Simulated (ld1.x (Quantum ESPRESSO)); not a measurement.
**Pseudopotential generation for neodymium: TM, BLYP, scalar-relativistic.**

The input file (ld1.x (Quantum ESPRESSO) 7.5):

```
&input
   title='Nd', zed=60., rel=1, dft='BLYP', iswitch=3,
   config='[Xe] 4f3 5d1 6s1.5 6p0.5',
   nld=3, rlderiv=2.95, eminld=-5.0, emaxld=5.0, deld=0.02
 /
 &inputp
   pseudotype=2, tm=.true., lloc=0,
   nlcc=.false.,
   file_pseudopw='Nd.UPF', file_wfcaegen='ae.wfc', file_wfcncgen='nc.wfc', file_beta='beta', file_chi='chi'
 /
3
5P  2  1   6.00   0.00  2.70  2.70  0.0
5D  3  2   1.00   0.00  2.20  2.20  0.0
5S  1  0   2.00   0.00  2.40  2.40  0.0
 &test
   configts(1)='5s2 5p6 5d1 6s1.5 6p0.5'
 /
```

Command:

```bash
ld1.x < Nd.in > Nd.out
```

Output (shortened: banner, matrices, multipoles, cross overlaps and the repeated all-electron block are left out):

```
Program LD1 v.7.5
     --------------------------- All-electron run ----------------------------

     Nd
     scalar relativistic calculation

     atomic number is 60.00
     dft =BLYP   lsd =0 sic =0 latt =0  beta=0.20 tr2=1.0E-14
     Exchange-correlation= BLYP
                           (   1   3   1   3   0   0   0)
     mesh =1257 r(mesh) = 100.04854 a.u. xmin = -7.00 dx = 0.01250
     1 Ry =  13.60569312 eV, c = 137.03599908

     n l     nl                  e(Ry)          e(Ha)          e(eV)
     1 0     1S 1( 2.00)     -3190.9968     -1595.4984    -43415.7226
     2 0     2S 1( 2.00)      -516.5553      -258.2777     -7028.0929
     2 1     2P 1( 6.00)      -461.8259      -230.9129     -6283.4611
     3 0     3S 1( 2.00)      -112.5125       -56.2563     -1530.8106
     3 1     3P 1( 6.00)       -95.2573       -47.6286     -1296.0412
     4 0     4S 1( 2.00)       -22.7851       -11.3925      -310.0065
     4 1     4P 1( 6.00)       -17.1225        -8.5613      -232.9637
     3 2     3D 1(10.00)       -71.3136       -35.6568      -970.2716
     5 0     5S 1( 2.00)        -3.2402        -1.6201       -44.0852
     5 1     5P 1( 6.00)        -1.8394        -0.9197       -25.0268
     4 2     4D 1(10.00)        -9.0723        -4.5362      -123.4352
     4 3     4F 1( 3.00)        -0.5351        -0.2675        -7.2803
     5 2     5D 1( 1.00)        -0.2391        -0.1195        -3.2527
     6 0     6S 1( 1.50)        -0.3004        -0.1502        -4.0876
     6 1     6P 1( 0.50)        -0.1081        -0.0540        -1.4705

     final scf error:  5.4E-15 reached in  33 iterations

     Etot =  -19249.292823 Ry,   -9624.646411 Ha, -261899.970984 eV

     Ekin =   20489.570681 Ry,   10244.785341 Ha,  278774.810912 eV
     Encl =  -46723.273621 Ry,  -23361.636810 Ha, -635702.522588 eV
     Eh   =    7429.506960 Ry,    3714.753480 Ha,  101083.591747 eV
     Exc  =    -445.096843 Ry,    -222.548421 Ha,   -6055.851056 eV

     normalization and overlap integrals

     s(1S/1S) =  1.000000  <r> =   0.0236  <r2> =    0.0008  r(max) =   0.0151
     s(2S/2S) =  1.000000  <r> =   0.1010  <r2> =    0.0120  r(max) =   0.0857
     s(2P/2P) =  1.000000  <r> =   0.0888  <r2> =    0.0096  r(max) =   0.0693
     s(3S/3S) =  1.000000  <r> =   0.2664  <r2> =    0.0811  r(max) =   0.2449
     s(3P/3P) =  1.000000  <r> =   0.2645  <r2> =    0.0811  r(max) =   0.2389
     s(4S/4S) =  1.000000  <r> =   0.6063  <r2> =    0.4147  r(max) =   0.5659
     s(4P/4P) =  1.000000  <r> =   0.6416  <r2> =    0.4680  r(max) =   0.5875
     s(3D/3D) =  1.000000  <r> =   0.2418  <r2> =    0.0688  r(max) =   0.1956
     s(5S/5S) =  1.000000  <r> =   1.4471  <r2> =    2.3540  r(max) =   1.3076
     s(5P/5P) =  1.000000  <r> =   1.6843  <r2> =    3.2196  r(max) =   1.4632
     s(4D/4D) =  1.000000  <r> =   0.7033  <r2> =    0.5736  r(max) =   0.6176
     s(4F/4F) =  1.000000  <r> =   0.9997  <r2> =    1.3199  r(max) =   0.6493
     s(5D/5D) =  1.000000  <r> =   2.8430  <r2> =    9.8103  r(max) =   2.0764
     s(6S/6S) =  1.000000  <r> =   4.1552  <r2> =   19.6106  r(max) =   3.5543
     s(6P/6P) =  1.000000  <r> =   5.8253  <r2> =   39.1978  r(max) =   4.7382

     ------------------------ End of All-electron run ------------------------

     --------------------- Generating NC pseudopotential ---------------------

      Generating local pot.: lloc=0, matching radius rcloc =   2.4000

      Wfc   5P  rcut= 2.734  Using Troullier-Martins method

      Wfc   5D  rcut= 2.183  Using Troullier-Martins method

     ------------------- End of pseudopotential generation -------------------

     Computing logarithmic derivative in   2.96514

       Warning: n=2, l=1 expected 0 nodes, found 1
       Setting wfc to zero for this iteration
       (This warning will only be printed once per wavefunction)

     Message from routine run_pseudo:
     Warning: convergence not achieved
     Computing logarithmic derivative in   2.96514
     Computing the partial wave expansion
       no projector for channel:   0
     R is outside the sphere for l=    1 j= 0.00
     R is outside the sphere for l=    2 j= 0.00

     ---------------------- Testing the pseudopotential ----------------------

     Nd
     scalar relativistic calculation

     atomic number is 60.00   valence charge is 11.00
     dft =BLYP   lsd =0 sic =0 latt =0  beta=0.20 tr2=1.0E-14
     mesh =1257 r(mesh) = 100.04854 xmin = -7.00 dx = 0.01250

     n l     nl             e AE (Ry)        e PS (Ry)    De AE-PS (Ry)
     1 0     5S   1( 2.00)       -3.24020       -3.22507       -0.01513  !
     2 1     5P   1( 6.00)       -1.83943       -1.82649       -0.01294  !
     3 2     5D   1( 1.00)       -0.23907       -0.23211       -0.00696  !
     2 0     6S   1( 1.50)       -0.30043       -0.39816        0.09773  !
     3 1     6P   1( 0.50)       -0.10808       -0.10345       -0.00463

     eps = 4.4E-10  iter =201

     Etot =  -19249.292823 Ry,   -9624.646411 Ha, -261899.970984 eV
     Etotps =   -69.829042 Ry,     -34.914521 Ha,    -950.072521 eV

     Ekin =      17.275264 Ry,       8.637632 Ha,     235.041935 eV
     Encl =    -132.901139 Ry,     -66.450570 Ha,   -1808.212115 eV
     Ehrt =      54.105898 Ry,      27.052949 Ha,     736.148243 eV
     Ecxc =      -8.658506 Ry,      -4.329253 Ha,    -117.804981 eV
     Epseu=       0.349442 Ry,       0.174721 Ha,       4.754396 eV

     ---------------------- End of pseudopotential test ----------------------
```

Generation and configuration tests took about 9.6 s on one core of a shared server CPU.

Transferability test of the new file with ld1.x, input:

```
&input
   title='Nd', zed=60., rel=1, dft='BLYP', iswitch=2,
   config='[Xe] 4f3 5d1 6s1.5 6p0.5'
 /
 &test
   file_pseudo='Nd.UPF', nconf=8,
   configts(1)='5s2 5p6 5d1 6s1.5 6p0.5',
   configts(2)='5s2 5p6 5d1 6s2 6p0',
   configts(3)='5s2 5p6 5d1 6s1 6p0',
   configts(4)='5s2 5p6 5d1 6s0 6p0',
   configts(5)='5s2 5p6 5d2 6s1 6p0',
   configts(6)='5s2 5p6 5d0 6s0 6p0',
   configts(7)='5s2 5p6 5d1.5 6s1.5 6p0',
   configts(8)='5s2 5p6 5d1 6s0 6p2'
 /
```

```bash
ld1.x < Nd.test.in > Nd.test.out
```

Pseudopotential blocks of its output, shortened (energy terms left out; the distinct warnings before each block abridged to one line each):

```
     Warning: convergence not achieved
     Warning: n=2, l=1 expected 0 nodes, found 1
     ---------------------- Testing the pseudopotential ----------------------

     n l     nl             e AE (Ry)        e PS (Ry)    De AE-PS (Ry)
     1 0     5S   1( 2.00)       -3.24020       -3.22507       -0.01513  !
     2 1     5P   1( 6.00)       -1.83943       -1.82649       -0.01294  !
     3 2     5D   1( 1.00)       -0.23907       -0.23211       -0.00696  !
     2 0     6S   1( 1.50)       -0.30043       -0.39816        0.09773  !
     3 1     6P   1( 0.50)       -0.10808       -0.10345       -0.00463

     eps = 2.2E-10  iter =201

     Etot =  -19249.292823 Ry,   -9624.646412 Ha, -261899.970986 eV
     Etotps =   -69.829042 Ry,     -34.914521 Ha,    -950.072521 eV

     ---------------------- End of pseudopotential test ----------------------

          Warning: convergence not achieved
     ---------------------- Testing the pseudopotential ----------------------

     n l     nl             e AE (Ry)        e PS (Ry)    De AE-PS (Ry)
     1 0     5S   1( 2.00)       -3.19496       -3.14297       -0.05199  !
     2 1     5P   1( 6.00)       -1.79471       -1.74860       -0.04611  !
     3 2     5D   1( 1.00)       -0.20202       -0.17404       -0.02798  !
     2 0     6S   1( 2.00)       -0.27342       -0.34888        0.07546  !
     3 1     6P   1( 0.00)       -0.08802       -0.07417       -0.01385  !

     eps = 5.4E-10  iter =201

     Etot =  -19249.387220 Ry,   -9624.693610 Ha, -261901.255321 eV
     Etotps =   -69.971227 Ry,     -34.985613 Ha,    -952.007038 eV
     dEtot_ae =      -0.094397 Ry
     dEtot_ps =      -0.142184 Ry,   Delta E=       0.047787 Ry

     ---------------------- End of pseudopotential test ----------------------

          Warning: convergence not achieved
     ---------------------- Testing the pseudopotential ----------------------

     n l     nl             e AE (Ry)        e PS (Ry)    De AE-PS (Ry)
     1 0     5S   1( 2.00)       -3.64379       -3.66829        0.02450  !
     2 1     5P   1( 6.00)       -2.24199       -2.26503        0.02304  !
     3 2     5D   1( 1.00)       -0.62129       -0.63805        0.01676  !
     2 0     6S   1( 1.00)       -0.64378       -0.78103        0.13724  !
     3 1     6P   1( 0.00)       -0.40656       -0.40611       -0.00044

     eps = 5.8E-11  iter =201

     Etot =  -19248.932946 Ry,   -9624.466473 Ha, -261895.074603 eV
     Etotps =   -69.412347 Ry,     -34.706173 Ha,    -944.403087 eV
     dEtot_ae =       0.359878 Ry
     dEtot_ps =       0.416696 Ry,   Delta E=      -0.056818 Ry

     ---------------------- End of pseudopotential test ----------------------

          Warning: convergence not achieved
     ---------------------- Testing the pseudopotential ----------------------

     n l     nl             e AE (Ry)        e PS (Ry)    De AE-PS (Ry)
     1 0     5S   1( 2.00)       -4.16657       -4.29793        0.13136  !
     2 1     5P   1( 6.00)       -2.76051       -2.87853        0.11802  !
     3 2     5D   1( 1.00)       -1.10169       -1.18320        0.08152  !
     2 0     6S   1( 0.00)       -1.05598       -1.28152        0.22554  !
     3 1     6P   1( 0.00)       -0.76774       -0.79565        0.02792  !

     eps = 3.4E-09  iter =201

     Etot =  -19248.086023 Ry,   -9624.043012 Ha, -261883.551640 eV
     Etotps =   -68.386547 Ry,     -34.193273 Ha,    -930.446370 eV
     dEtot_ae =       1.206800 Ry
     dEtot_ps =       1.442496 Ry,   Delta E=      -0.235696 Ry

     ---------------------- End of pseudopotential test ----------------------

          Warning: convergence not achieved
     ---------------------- Testing the pseudopotential ----------------------

     n l     nl             e AE (Ry)        e PS (Ry)    De AE-PS (Ry)
     1 0     5S   1( 2.00)       -3.08388       -3.09956        0.01568  !
     2 1     5P   1( 6.00)       -1.69095       -1.70388        0.01293  !
     3 2     5D   1( 2.00)       -0.13767       -0.14344        0.00577  !
     2 0     6S   1( 1.00)       -0.23958       -0.32874        0.08916  !
     3 1     6P   1( 0.00)       -0.07228       -0.06954       -0.00274

     eps = 3.3E-10  iter =201

     Etot =  -19249.299742 Ry,   -9624.649871 Ha, -261900.065120 eV
     Etotps =   -69.790904 Ry,     -34.895452 Ha,    -949.553629 eV
     dEtot_ae =      -0.006919 Ry
     dEtot_ps =       0.038138 Ry,   Delta E=      -0.045057 Ry

     ---------------------- End of pseudopotential test ----------------------

          Warning: convergence not achieved
     ---------------------- Testing the pseudopotential ----------------------

     n l     nl             e AE (Ry)        e PS (Ry)    De AE-PS (Ry)
     1 0     5S   1( 2.00)       -4.94292       -5.09975        0.15683  !
     2 1     5P   1( 6.00)       -3.51597       -3.65645        0.14048  !
     3 2     5D   1( 0.00)       -1.77029       -1.87087        0.10058  !
     2 0     6S   1( 0.00)       -1.59240       -1.90261        0.31021  !
     3 1     6P   1( 0.00)       -1.23739       -1.26783        0.03044  !

     eps = 6.4E-11  iter =201

     Etot =  -19246.656761 Ry,   -9623.328381 Ha, -261864.105540 eV
     Etotps =   -66.865839 Ry,     -33.432920 Ha,    -909.756093 eV
     dEtot_ae =       2.636062 Ry
     dEtot_ps =       2.963203 Ry,   Delta E=      -0.327141 Ry

     ---------------------- End of pseudopotential test ----------------------

          Warning: convergence not achieved
     ---------------------- Testing the pseudopotential ----------------------

     n l     nl             e AE (Ry)        e PS (Ry)    De AE-PS (Ry)
     1 0     5S   1( 2.00)       -3.13545       -3.11981       -0.01565  !
     2 1     5P   1( 6.00)       -1.73917       -1.72476       -0.01441  !
     3 2     5D   1( 1.50)       -0.16712       -0.15756       -0.00956  !
     2 0     6S   1( 1.50)       -0.25519       -0.33801        0.08282  !
     3 1     6P   1( 0.00)       -0.07934       -0.07143       -0.00791  !

     eps = 5.0E-11  iter =201

     Etot =  -19249.347290 Ry,   -9624.673645 Ha, -261900.712051 eV
     Etotps =   -69.882372 Ry,     -34.941186 Ha,    -950.798112 eV
     dEtot_ae =      -0.054467 Ry
     dEtot_ps =      -0.053330 Ry,   Delta E=      -0.001137 Ry

     ---------------------- End of pseudopotential test ----------------------

          Warning: convergence not achieved
     ---------------------- Testing the pseudopotential ----------------------

     n l     nl             e AE (Ry)        e PS (Ry)    De AE-PS (Ry)
     1 0     5S   1( 2.00)       -3.36313       -3.47262        0.10948  !
     2 1     5P   1( 6.00)       -1.96035       -2.05752        0.09716  !
     3 2     5D   1( 1.00)       -0.33759       -0.39798        0.06039  !
     2 0     6S   1( 0.00)       -0.36901       -0.47971        0.11070  !
     3 1     6P   1( 2.00)       -0.15721       -0.17389        0.01669  !

     eps = 4.1E-09  iter =201

     Etot =  -19248.989234 Ry,   -9624.494617 Ha, -261895.840440 eV
     Etotps =   -69.338327 Ry,     -34.669163 Ha,    -943.395995 eV
     dEtot_ae =       0.303590 Ry
     dEtot_ps =       0.490716 Ry,   Delta E=      -0.187126 Ry

     ---------------------- End of pseudopotential test ----------------------
```
